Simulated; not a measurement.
C5H4O2 (`O=Cc1ccco1`). Charge 0, multiplicity 1. The structure was optimised at the PBE0-D4/def2-TZVP level. It is one conformer, not always the lowest.

```xyz
11

O     0.416    0.192   -2.864
C    -0.427    0.056   -2.010
C    -0.137    0.015   -0.590
C     1.019    0.106    0.129
C     0.650   -0.005    1.489
C    -0.703   -0.154    1.498
O    -1.194   -0.144    0.253
H    -1.502   -0.050   -2.259
H     2.004    0.236   -0.290
H     1.295    0.022    2.352
H    -1.422   -0.274    2.292
```

**Question.** What is the dipole moment at ωB97M-V/def2-TZVPP? (An estimate is asked.)

**Answer.** Computed: 3.47 D, with components (-0.72, -0.25, 3.38) D in this frame, pointing from negative to positive charge.

**Question.** And with PBE, r2SCAN, B3LYP? (Estimate.)

**Answer.** The program gave: PBE 3.62 D, r2SCAN 3.72 D, B3LYP 3.68 D.

**Question.** Give the Mulliken charges with ωB97M-V, B3LYP, r2SCAN in def2-TZVPP. (Best estimate.)

**Answer.** Computed: 
```
atom  ωB97M-V  B3LYP  r2SCAN
  O1    -0.29  -0.28   -0.32
  C2     0.07   0.07    0.13
  C3     0.19   0.18    0.18
  C4    -0.16  -0.17   -0.13
  C5    -0.13  -0.14   -0.13
  C6     0.02   0.02    0.07
  O7    -0.23  -0.23   -0.24
  H8     0.09   0.08    0.05
  H9     0.16   0.17    0.13
 H10     0.14   0.15    0.12
 H11     0.15   0.16    0.14
```

B3LYP here is the variant with VWN-RPA as its local correlation; programs differ in this.

Wall-clock times of runs on this molecule (11 atoms): PBE0-D4/def2-TZVPP single point, 4 s; B97M-V/def2-TZVPP single point, 13 s; wB97M-V/def2-TZVPP single point, 16 s; PBE0-D4/def2-TZVP relaxation, 40 s; PBE0-D4/def2-TZVP vibrational analysis, 4.2 min. They ran on 4 threads of Arm Neoverse V1. The hosts were shared, so the times are rough. The program was a development build.
